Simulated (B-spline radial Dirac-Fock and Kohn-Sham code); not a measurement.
# Form factor and incoherent scattering function of U²⁷⁺

System: uranium as U²⁷⁺, configuration [Kr] 4d10 4f14 5s2 5p3.

Method: Dirac-Fock densities. Computed with an atomic code on a B-spline grid. f₀ is the Fourier transform of the spherical electron density, S the Waller-Hartree incoherent function, and s = sin θ/λ.

```
s (Å⁻¹)      f₀       S
      0  65.000   0.000
   0.08  64.661   0.294
    0.1  64.472   0.458
   0.12  64.242   0.654
   0.15  63.824   1.009
   0.18  63.319   1.431
   0.22  62.519   2.087
   0.27  61.332   3.033
   0.33  59.664   4.308
   0.41  57.108   6.160
    0.5  53.912   8.330
   0.61  49.769  10.969
   0.74  44.853  13.958
    0.9  39.169  17.380
    1.1  33.003  21.251
   1.35  26.887  25.517
   1.64  21.747  29.843
   2.01  17.523  34.712
   2.45  14.615  39.753
   2.99  12.296  44.647
   3.66   9.844  48.888
   4.46   7.456  52.331
   5.45   5.690  55.328
```

f₀ starts at the number of electrons, 65, and has fallen to half at s ≈ 1.12 Å⁻¹. The sum of ⟨r²⟩ over the electrons is 7.219 bohr².
